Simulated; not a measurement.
Reactions of CH4BClO2 (`COB(O)Cl`).

Computed with an electronic-structure code on PBE0-D4/def2-TZVP structures; ΔE is electronic, products minus reactants. CCSD(T)/CBS is the MP2 limit (def2-TZVPP, def2-QZVPP) plus CCSD(T) − MP2 in def2-TZVPP, frozen cores. This one scheme is used for every species. One conformer a species, not always the lowest.

```csv
reaction,HF/CBS(def2) (eV),CCSD(T)/CBS(def2) (eV)
`COB(O)Cl` + `N=C(O)O` → `CN=C(O)O` + `OB(O)Cl`,-0.16,-0.27
`COB(O)Cl` + `CCC(CC)CC` → `CCC(C)(CC)CC` + `OB(O)Cl`,-0.30,-0.63
`COB(O)Cl` + CH₃OH → `COB(O)OC` + HCl,-0.51,-0.43
`COB(O)Cl` + `C[CH2][Al]([OH])[SH]` → `COB(O)S` + `C[CH2][Al]([OH])[Cl]`,-0.36,-0.33
`COB(O)Cl` + silanol → `OB(Cl)O[SiH3]` + CH₃OH,-0.07,0.00
`COB(O)Cl` + BH₃ → `BB(Cl)OC` + H₂O,1.66,1.40
`COB(O)Cl` + silanol → `COB(O)O[SiH3]` + HCl,-0.43,-0.33
```

Largest T1 diagnostic: 0.013, for `N=C(O)O`.

Wall-clock times of runs on species here: PBE0-D4/def2-TZVP vibrational analysis (11 runs), 0.8 s to 4 min each. They ran on 2 to 4 threads of various AMD EPYC, Arm Neoverse and Intel Xeon processors (where recorded), plus one NVIDIA H100 GPU for one of the runs. Some shared hosts and GPUs; development build.
